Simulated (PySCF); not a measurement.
Where does cyclohexyl methyl sulfide take a proton?

Parent: `CSC1CCCCC1` (C7H14S). Numbering: `[CH3:1][S:2][CH:3]1[CH2:4][CH2:5][CH2:6][CH2:7][CH2:8]1` These are map numbers, not IUPAC locants.

Computed at ωB97X-D3(BJ)/def2-TZVP // PBE0-D3(BJ)/def2-SVP with PySCF (density fitting, grid level 2). Thermal corrections: PBE0-D3(BJ)/def2-SVP frequencies, unscaled, ideal gas at 298.15 K and 1 bar, quasi-RRHO entropy.

```tsv
site	product	PA / kJ/mol	GB / kJ/mol
S2 (sulfide sulfur)	C[SH+]C1CCCCC1	881	850
```

PA is −ΔH and GB is −ΔG of B + H⁺ → BH⁺ in the gas phase. Sites whose products fell apart, merged with another or lost in a GFN2-xTB screen aren't listed.

In DMSO the product from S2 is solvated 215 kJ/mol more strongly than the parent (electrostatics only).

In cyclohexane the product from S2 is solvated 109 kJ/mol more strongly than the parent (electrostatics only).

Measured values (NIST Chemistry WebBook, evaluated or the median of agreeing entries): proton affinity (−ΔH) 864 kJ/mol (computed 881, difference 17); gas-phase basicity (−ΔG) 833 kJ/mol (computed 850, difference 16).

Structures, frequencies and single points took 25 min of wall time on 1 thread of AMD EPYC 9R45 96-Core (shared host), launched as `OMP_NUM_THREADS=1 python redox_run.py task.json out`.

Differences come from unrounded values, so a last digit can differ from that of the printed terms.
